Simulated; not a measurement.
H2OSSi, SMILES `O[Si]S` (charge 0, multiplicity 3).

Cartesian coordinates (Å):
```xyz
5

O     -1.5295     0.2130     0.0927
Si    -0.2064    -0.7725    -0.0364
S      1.6544    -0.0812    -0.7746
H     -2.1012     0.2531    -0.6785
H      2.1828     0.3876     0.3760
```
Charge 0, spin multiplicity 3.

**Question.** Give the CASSCF energy and the corrected energy for frozen-core SC-NEVPT2@CASSCF(2e,2o)/cc-pVTZ // PBE0-D3(BJ)/def2-TZVP.

**Answer.** 
CASSCF energy: -762.5428 Ha (equal to the ROHF energy, since a triplet in a (2e,2o) space is a single configuration)
corrected energy: -763.0374 Ha
